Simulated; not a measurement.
# Competing steps

Reactants: CH₆GaNO ([CH3][Ga]([NH2])[OH]) (brackets give SMILES or just the links). Saddle points were found for several chosen steps; others may exist. Gas-phase electronic energies, without zero-point energy, by CCSD(T) at an estimated basis limit (MP2 extrapolated from triple and quadruple zeta, plus CCSD(T) − MP2 in triple zeta); the program, def2-TZVPP and QZVPP, frozen cores, on PBE0-D4/def2-TZVP structures. Extrapolation: Hartree–Fock as exp(−7.88 √X), correlation as X^−2.97. No counterpoise correction.

Question: Rank the steps by the energy of their saddle points, lowest first, and give each saddle's height above the lowest. (An estimate is asked for; the value comes from the calculation.)
A. 1,2-elimination, to CH₄GaN ([CH3][Ga][NH]) + H₂O, still joined by a dative Ga–O bond (breaks or loosens Ga–O, H–N; forms H–O)
B. 1,2-elimination, to CH₃GaO ([CH3][Ga][O]) + NH₃, still joined by a dative Ga–N bond (breaks or loosens Ga–N, H–O; forms H–N)

Answer: The calculation gives: B (0.000 eV), A (0.357 eV). Heights count from the lowest.

The lowest of these saddles lies at 1.977 eV relative to the reactant.

Question: Does the lowest of these saddles lead to the lowest end structure (the products still in contact)? (Judge from chemistry; the calculation decides.)

Answer: The calculation gives: Yes. Relative to the reactant, the ends lie at 1.623 (CH₃GaO ([CH3][Ga][O]) + NH₃); 2.245 (CH₄GaN ([CH3][Ga][NH]) + H₂O) eV.

The T1 diagnostic stays at or below 0.020. The filled d shells of Ga are correlated in sets not built for that, so values that involve them are less sure.

For scale, one of the runs: CCSD(T)/def2-TZVPP, 225 basis functions, launched by `dft run in.yaml --threads 4 --pin off --events-out ev --progress --plain --max-ram 9574MiB`. Hardware: 4 CPU threads of an Arm Neoverse V1, shared host. Wall time 2.4 min; peak host memory 3.8 GiB.
